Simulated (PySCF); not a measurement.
Intended: Cl₃Pb (SMILES [Cl][Pb-]([Cl])[Cl]), charge -1, singlet, geometry from GFN2-xTB (such geometries of metal compounds can be far from the true shape) (core potentials on Pb), BLYP/def2-SVP run with PySCF.

Input for PySCF:
```python
from pyscf import gto, scf, dft

mol = gto.M(
    atom='''
Pb
Cl 1 2.580818
Cl 1 2.580818 2 102.970491
Cl 1 2.580818 2 102.970491 3 106.822409
''',
    basis='def2-svp',
    ecp={'Pb': 'def2-svp'},
    charge=-1,
    spin=0,
    verbose=4,
)

mf = dft.RKS(mol)
mf0 = mf
mf = mf0.density_fit(auxbasis='def2-universal-jkfit')
mf0.xc = 'blyp'
mf.kernel()
```

The log (banner, timings and long lists left out):

```
PySCF version 2.14.0

[INPUT] verbose = 4
[INPUT] num. atoms = 4
[INPUT] num. electrons = 74
[INPUT] charge = -1
[INPUT] spin (= nelec alpha-beta = 2S) = 0
[INPUT] symmetry False subgroup None
[INPUT] Mole.unit = angstrom
[INPUT] Symbol           X                Y                Z      unit          X                Y                Z       unit  Magmom
[INPUT]  1 Pb     0.000000000000   0.000000000000   0.000000000000 AA    0.000000000000   0.000000000000   0.000000000000 Bohr   0.0
[INPUT]  2 Cl     2.580818000000   0.000000000000   0.000000000000 AA    4.877039197348   0.000000000000   0.000000000000 Bohr   0.0
[INPUT]  3 Cl    -0.579262523800   0.000000000000   2.514970472519 AA   -1.094647524206   0.000000000000   4.752605404430 Bohr   0.0
[INPUT]  4 Cl    -0.579262523800   2.407345783942  -0.727848029592 AA   -1.094647524206   4.549224218777  -1.375433436233 Bohr   0.0

nuclear repulsion = 343.657387859793
number of shells = 34
number of NR pGTOs = 169
number of NR cGTOs = 80
basis = def2-svp
ecp = {'Pb': 'def2-svp'}

******** <class 'pyscf.df.df_jk.DFRKS'> ********
method = DFRKS
initial guess = minao
damping factor = 0
level_shift factor = 0
DIIS = <class 'pyscf.scf.diis.CDIIS'>
diis_start_cycle = 1
diis_space = 8
diis_damp = 0
SCF conv_tol = 1e-09
SCF conv_tol_grad = None
SCF max_cycles = 50
direct_scf = False
XC library pyscf.dft.libxc version 7.1.2
    S. Lehtola, C. Steigemann, M. J. T. Oliveira, and M. A. L. Marques,  SoftwareX 7, 1–5 (2018)
XC functionals = LDA,VWN
    P. A. M. Dirac,  Math. Proc. Cambridge Philos. Soc. 26, 376 (1930)
    F. Bloch,  Z. Phys. 57, 545 (1929)
    S. H. Vosko, L. Wilk, and M. Nusair,  Can. J. Phys. 58, 1200 (1980)
radial grids:
    Treutler-Ahlrichs [JCP 102, 346 (1995); DOI:10.1063/1.469408] (M4) radial grids

becke partition: Becke, JCP 88, 2547 (1988); DOI:10.1063/1.454033
pruning grids: <function nwchem_prune>
grids dens level: 3
symmetrized grids: False
atomic radii adjust function: <function treutler_atomic_radii_adjust>
small_rho_cutoff = 0
Set gradient conv threshold to 3.16228e-05
Initial guess from minao.
tot grids = 79872
init E= -1544.65660082948
  HOMO = -0.619470260029114  LUMO = -0.567698024677868  gap/eV = 1.40879
cycle= 1 E= -1566.3190678189  delta_E= -21.7  |g|= 2.66  |ddm|= 13.7
  HOMO = 0.39463974121299  LUMO = 0.406236902487948  gap/eV = 0.31557
cycle= 2 E= -1550.3018683026  delta_E=   16  |g|= 7.66  |ddm|= 12.4
  HOMO = -0.0201822130971294  LUMO = 0.196456493487069  gap/eV = 5.89504
cycle= 3 E= -1568.17675559578  delta_E= -17.9  |g|= 1.01  |ddm|= 10.2
  HOMO = -0.0134235644938544  LUMO = 0.111359437688732  gap/eV = 3.39552
cycle= 4 E= -1568.40663073217  delta_E= -0.23  |g|= 0.734  |ddm|= 2.37
  HOMO = -0.0616987742449396  LUMO = 0.0884369440973019  gap/eV = 4.08540
cycle= 5 E= -1568.57433659171  delta_E= -0.168  |g|= 0.0949  |ddm|=  1.1
  HOMO = -0.0534621116732737  LUMO = 0.0943752801409078  gap/eV = 4.02286
cycle= 6 E= -1568.57626391889  delta_E= -0.00193  |g|= 0.046  |ddm|= 0.191
  HOMO = -0.0557247376309863  LUMO = 0.0924858267431872  gap/eV = 4.03301
cycle= 7 E= -1568.57694149527  delta_E= -0.000678  |g|= 0.00304  |ddm|= 0.0708
  HOMO = -0.055910773224794  LUMO = 0.0924584585543489  gap/eV = 4.03733
cycle= 8 E= -1568.57694383651  delta_E= -2.34e-06  |g|= 0.00106  |ddm|= 0.0061
  HOMO = -0.055908894954927  LUMO = 0.0924687544232354  gap/eV = 4.03756
cycle= 9 E= -1568.57694425515  delta_E= -4.19e-07  |g|= 0.000167  |ddm|= 0.00149
  HOMO = -0.0559074577368565  LUMO = 0.0924778954774772  gap/eV = 4.03777
cycle= 10 E= -1568.57694426665  delta_E= -1.15e-08  |g|= 3.82e-05  |ddm|= 0.000405
  HOMO = -0.0559081048393201  LUMO = 0.0924763233596514  gap/eV = 4.03775
cycle= 11 E= -1568.57694426737  delta_E= -7.16e-10  |g|= 1.68e-06  |ddm|= 9.02e-05
  HOMO = -0.0559082074718357  LUMO = 0.092475931126879  gap/eV = 4.03774
Extra cycle  E= -1568.57694426736  delta_E= 2.96e-12  |g|= 3.33e-06  |ddm|= 8.53e-06
converged SCF energy = -1568.57694426736
```

Q: Find the mistake and give the fix.

A: xc was set on the first object after density_fit() had made a second one. The run ends without an error, but with the wrong result: -1568.57694 Eh against -1573.23798 Eh for the correct input (4.66 Eh). Signs: functional in use LDA,VWN in place of blyp. Mend: set xc on the object that is run. Either set it ahead of density_fit(), or leave density fitting out, as in the correct input below, which gave the energy quoted.
```diff
 mf = dft.RKS(mol)
-mf0 = mf
-mf = mf0.density_fit(auxbasis='def2-universal-jkfit')
-mf0.xc = 'blyp'
+mf.xc = 'blyp'
 mf.kernel()
```
